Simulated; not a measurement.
The numbers below are computed, except where a source is named.
All-electron atom: At VIII in [Kr] 4d10 4f14 5s2 5p5 5d10 6s1 (not the ground configuration). Code: a radial shooting solver on a logarithmic mesh with Libxc functionals. Model: scalar-relativistic Kohn-Sham, PBEsol, spin-polarised, spherical densities, finite nucleus; open shells are filled with parallel spins first (spin-orbit coupling, left out, can overturn this in heavy ions); Fermi nuclear charge, rms radius 5.5391 fm.

Normalised radial functions P(r) = r R(r), r in bohr:

```
   r/bohr * 5s up, o 5s down, + 5d up (the largest magnitude, 1.35, reaches the edge; | marks zero, & curves that meet)
0.0006843                             + &
0.0009127                             + &
 0.001217                             +  &
 0.001624                             +  &
 0.002165                             +   &
 0.002888                             +   &
 0.003852                             +    &
 0.005138                             +    &
 0.006853                             +    &
  0.00914                             +   &
  0.01219                             +  &
  0.01626                             +&
  0.02169                           & |+
  0.02892                       &     | +
  0.03858                     &       |  +
  0.05145                      &      |    +
  0.06862                            &|      +
  0.09153                             |      &+
   0.1221                             |      +   &
   0.1628                             | +   &
   0.2172                     & +     |
   0.2896             &   +           |
   0.3863                    + &      |
   0.5152                             |  +          &
   0.6872                             |               +          &
   0.9166                             |                     +&
    1.222                             |          &       +
     1.63                             |  &       +
    2.175                             &   +
      2.9                             &+
    3.869                             &
     5.16                             &
```

5s up: eigenvalue -279.63 eV, 4 radial nodes at r = 0.0176, 0.0716, 0.185, 0.425 bohr, <r> = 0.783 bohr, 90 % of the charge inside 1.11 bohr. 5s down: eigenvalue -278.43 eV, 4 radial nodes at r = 0.0176, 0.0716, 0.185, 0.425 bohr, <r> = 0.783 bohr, 90 % of the charge inside 1.11 bohr. 5d up: eigenvalue -129.27 eV, 2 radial nodes at r = 0.174, 0.488 bohr, <r> = 1.07 bohr, 90 % of the charge inside 1.56 bohr.

Timing: the run behind this needed 0.35 s of wall time on one thread (processor not recorded).
